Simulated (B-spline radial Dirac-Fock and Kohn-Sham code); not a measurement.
# Elastic scattering of 3.55 keV electrons by the free dubnium atom

The computed values come from a radial finite-basis atomic code: relativistic (Dirac) partial waves in the static field of the Dirac-Fock atom with Furness-McCarthy exchange, without polarisation or absorption potentials.

```tsv
θ (°)	dσ/dΩ (Å²/sr)	Sherman function
5	15.1	0.000
10	2.42	0.001
15	0.742	0.008
20	0.348	0.015
25	0.196	0.006
30	0.121	-0.022
35	0.0796	-0.058
40	0.0568	-0.073
45	0.0437	-0.045
50	0.0353	0.022
55	0.0289	0.105
60	0.0232	0.178
65	0.0179	0.215
70	0.0134	0.188
75	0.00989	0.059
80	0.00790	-0.170
85	0.00759	-0.364
90	0.00883	-0.383
95	0.0111	-0.279
100	0.0136	-0.152
105	0.0155	-0.037
110	0.0159	0.063
115	0.0144	0.160
120	0.0112	0.269
125	0.00705	0.421
130	0.00316	0.678
135	0.00117	0.564
140	0.00265	-0.459
145	0.00869	-0.364
150	0.0196	-0.246
155	0.0347	-0.171
160	0.0524	-0.119
165	0.0703	-0.081
170	0.0856	-0.050
175	0.0960	-0.024
```

The total elastic cross section is 1.88 Å², the first transport cross section 0.238 Å² and the second, weighted with (3/2) sin²θ, 0.259 Å². The mean deflection is ⟨1 − cos θ⟩ = 0.127, and 5.3 % of the collisions scatter beyond 90°.

On this grid of angles the cross section has minima near 85°, 135°.
